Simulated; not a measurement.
Born–Oppenheimer molecular dynamics of C2H9NSi2 (14 atoms, charge 0, multiplicity 1). It starts from a relaxed structure.

The calculation used RKS B3LYP-D4/STO-3G.

```yaml
ensemble: NVT, Langevin thermostat
time_step: 0.5 fs
steps_asked: 400
set_temperature: 1000 K
friction: 0.05 /fs
seed: 509374
```

Frames 1 fs apart, positions in Å.

Velocities at 180.0 fs (Å/ps):

```
C 6.94 0.92 0.19
Si -0.32 -3.58 4.27
Si -2.35 -0.25 0.52
C -5.44 -1.23 11.62
N 3.88 -8.22 -1.99
H 18.28 -22.92 8.10
H 15.38 -11.25 -21.60
H -32.42 58.79 19.19
H 3.80 -28.39 22.37
H -28.38 26.77 4.63
H -2.38 44.10 13.53
H -16.69 -26.13 -8.18
H -5.46 38.09 -61.58
H -1.74 6.03 14.57
```

```xyz
14
Properties=species:S:1:pos:R:3 time_fs=180.0 energy_less_start_eV=2.232 T=663
C -1.083 -1.741 0.574
Si -0.530 0.050 0.223
Si 1.458 0.379 1.563
C 0.351 0.459 -1.560
N -0.017 1.538 -2.233
H -1.731 -2.127 -0.173
H -1.842 -1.674 1.383
H -0.364 -2.391 0.807
H -1.699 1.186 0.348
H 1.682 1.653 2.212
H 2.745 -0.027 0.806
H 1.119 -0.506 2.801
H 1.183 -0.185 -1.927
H -0.682 1.902 -1.640
14
Properties=species:S:1:pos:R:3 time_fs=181.0 energy_less_start_eV=1.864 T=763
C -1.077 -1.737 0.573
Si -0.530 0.048 0.226
Si 1.455 0.379 1.566
C 0.344 0.457 -1.549
N -0.011 1.531 -2.235
H -1.710 -2.155 -0.169
H -1.818 -1.693 1.366
H -0.359 -2.358 0.828
H -1.681 1.138 0.364
H 1.655 1.685 2.215
H 2.735 0.014 0.826
H 1.116 -0.525 2.784
H 1.188 -0.154 -1.989
H -0.704 1.918 -1.621
14
Properties=species:S:1:pos:R:3 time_fs=182.0 energy_less_start_eV=1.211 T=1031
C -1.077 -1.730 0.568
Si -0.533 0.049 0.228
Si 1.452 0.378 1.573
C 0.337 0.453 -1.539
N -0.003 1.522 -2.237
H -1.689 -2.189 -0.175
H -1.790 -1.716 1.365
H -0.300 -2.366 0.856
H -1.647 1.070 0.373
H 1.631 1.714 2.210
H 2.718 0.042 0.855
H 1.135 -0.539 2.765
H 1.186 -0.125 -2.039
H -0.748 1.955 -1.601
14
Properties=species:S:1:pos:R:3 time_fs=183.0 energy_less_start_eV=1.080 T=1041
C -1.079 -1.721 0.566
Si -0.536 0.052 0.229
Si 1.450 0.378 1.581
C 0.329 0.449 -1.532
N 0.003 1.511 -2.238
H -1.667 -2.234 -0.194
H -1.766 -1.735 1.373
H -0.228 -2.387 0.885
H -1.609 1.000 0.376
H 1.606 1.730 2.194
H 2.700 0.069 0.894
H 1.175 -0.546 2.739
H 1.188 -0.100 -2.080
H -0.791 2.011 -1.587
14
Properties=species:S:1:pos:R:3 time_fs=184.0 energy_less_start_eV=1.375 T=826
C -1.077 -1.714 0.561
Si -0.539 0.054 0.228
Si 1.448 0.377 1.589
C 0.322 0.445 -1.521
N 0.007 1.502 -2.237
H -1.635 -2.277 -0.228
H -1.749 -1.744 1.393
H -0.172 -2.398 0.903
H -1.575 0.940 0.381
H 1.585 1.745 2.171
H 2.690 0.090 0.929
H 1.228 -0.547 2.708
H 1.196 -0.079 -2.107
H -0.820 2.057 -1.583
14
Properties=species:S:1:pos:R:3 time_fs=185.0 energy_less_start_eV=1.705 T=774
C -1.078 -1.707 0.560
Si -0.540 0.055 0.222
Si 1.446 0.375 1.596
C 0.315 0.439 -1.506
N 0.009 1.494 -2.235
H -1.595 -2.308 -0.255
H -1.736 -1.762 1.421
H -0.140 -2.392 0.908
H -1.561 0.887 0.382
H 1.564 1.756 2.136
H 2.676 0.091 0.969
H 1.288 -0.544 2.677
H 1.193 -0.051 -2.118
H -0.837 2.087 -1.600
14
Properties=species:S:1:pos:R:3 time_fs=186.0 energy_less_start_eV=1.748 T=681
C -1.076 -1.702 0.559
Si -0.539 0.056 0.216
Si 1.443 0.373 1.601
C 0.307 0.436 -1.490
N 0.011 1.488 -2.231
H -1.552 -2.325 -0.267
H -1.734 -1.778 1.449
H -0.123 -2.373 0.905
H -1.576 0.861 0.390
H 1.538 1.754 2.100
H 2.652 0.087 1.006
H 1.343 -0.543 2.653
H 1.170 -0.018 -2.110
H -0.832 2.096 -1.639
14
Properties=species:S:1:pos:R:3 time_fs=187.0 energy_less_start_eV=1.508 T=777
C -1.069 -1.703 0.557
Si -0.535 0.056 0.210
Si 1.439 0.372 1.606
C 0.300 0.432 -1.475
N 0.011 1.486 -2.226
H -1.504 -2.333 -0.264
H -1.741 -1.791 1.464
H -0.128 -2.347 0.895
H -1.621 0.867 0.404
H 1.507 1.744 2.066
H 2.637 0.079 1.028
H 1.384 -0.557 2.637
H 1.137 0.017 -2.094
H -0.815 2.095 -1.691
14
Properties=species:S:1:pos:R:3 time_fs=188.0 energy_less_start_eV=1.317 T=860
C -1.063 -1.709 0.553
Si -0.531 0.054 0.206
Si 1.434 0.373 1.608
C 0.292 0.427 -1.458
N 0.010 1.487 -2.223
H -1.458 -2.330 -0.256
H -1.745 -1.786 1.461
H -0.152 -2.303 0.869
H -1.681 0.888 0.415
H 1.480 1.730 2.036
H 2.643 0.068 1.026
H 1.432 -0.573 2.626
H 1.106 0.054 -2.065
H -0.802 2.090 -1.756
14
Properties=species:S:1:pos:R:3 time_fs=189.0 energy_less_start_eV=1.422 T=845
C -1.059 -1.718 0.552
Si -0.525 0.051 0.203
Si 1.429 0.373 1.609
C 0.283 0.424 -1.442
N 0.006 1.488 -2.222
H -1.409 -2.321 -0.253
H -1.741 -1.775 1.442
H -0.177 -2.252 0.848
H -1.735 0.907 0.422
H 1.465 1.725 2.016
H 2.660 0.058 1.013
H 1.486 -0.587 2.625
H 1.092 0.081 -2.032
H -0.790 2.087 -1.826
14
Properties=species:S:1:pos:R:3 time_fs=190.0 energy_less_start_eV=1.702 T=734
C -1.053 -1.725 0.552
Si -0.517 0.050 0.203
Si 1.424 0.375 1.608
C 0.272 0.424 -1.430
N 0.003 1.495 -2.218
H -1.371 -2.309 -0.256
H -1.748 -1.756 1.411
H -0.184 -2.202 0.834
H -1.785 0.921 0.425
H 1.459 1.724 2.004
H 2.678 0.050 0.982
H 1.543 -0.599 2.630
H 1.093 0.088 -1.997
H -0.780 2.077 -1.894
14
Properties=species:S:1:pos:R:3 time_fs=191.0 energy_less_start_eV=1.782 T=836
C -1.047 -1.728 0.551
Si -0.510 0.052 0.205
Si 1.420 0.374 1.607
C 0.258 0.430 -1.424
N 0.003 1.504 -2.215
H -1.344 -2.307 -0.269
H -1.747 -1.736 1.379
H -0.166 -2.152 0.828
H -1.817 0.931 0.416
H 1.464 1.733 2.002
H 2.696 0.029 0.942
H 1.603 -0.615 2.641
H 1.113 0.071 -1.956
H -0.798 2.074 -1.938
```

Of the whole run (200 fs, mean temperature of the second half 905 K): A run of 0.2 ps of so small a system gives no equilibrium averages. Limits of this set-up: minimal basis.

The run took 5.5 min on 1 thread of AMD EPYC 9R45 96-Core Processor (Zen 5) (shared host), peak memory 0.12 GiB.
